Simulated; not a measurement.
The numbers below are computed, except where a source is named.
At III, configuration [Kr] 4d10 4f14 5s2 5p5 5d10 6s2 6p4 (not the ground configuration). Level of theory: non-relativistic Kohn-Sham, PBE, spin-polarised, spherical densities, point nucleus; open shells are filled with parallel spins first (spin-orbit coupling, left out, can overturn this in heavy ions); relativity is left out, which matters for an element this heavy (a radial shooting solver on a logarithmic mesh with Libxc functionals).

Normalised radial functions P(r) = r R(r), r in bohr:

```
   r/bohr * 6s down, o 6p down (the largest magnitude, 0.755, reaches the edge; | marks zero, & curves that meet)
 0.002637                             o *
 0.004161                             o  *
 0.006512                             |o *
  0.01019                             |o *
  0.01595                             | &
  0.02517                            *|   o
   0.0394                        *    |    o
  0.06166                         *   | o
  0.09651                         o   |  *
   0.1523                       o     |      *
   0.2383                        *    |    o
    0.373                    *        |      o
   0.5839                    o        |           *
   0.9212                    o        |       *
    1.442     *                       |                o
    2.257  *                          |                          o
    3.532                    *        |            o
    5.573                            *| o
```

6s down: eigenvalue -33.320 eV, 5 radial nodes at r = 0.0226, 0.0840, 0.208, 0.459, 1.03 bohr, <r> = 2.04 bohr, 90 % of the charge inside 2.91 bohr. 6p down: eigenvalue -23.575 eV, 4 radial nodes at r = 0.0718, 0.200, 0.465, 1.10 bohr, <r> = 2.34 bohr, 90 % of the charge inside 3.38 bohr.

Time and hardware: the calculation behind this took 0.24 s of wall time on one thread (processor not recorded).
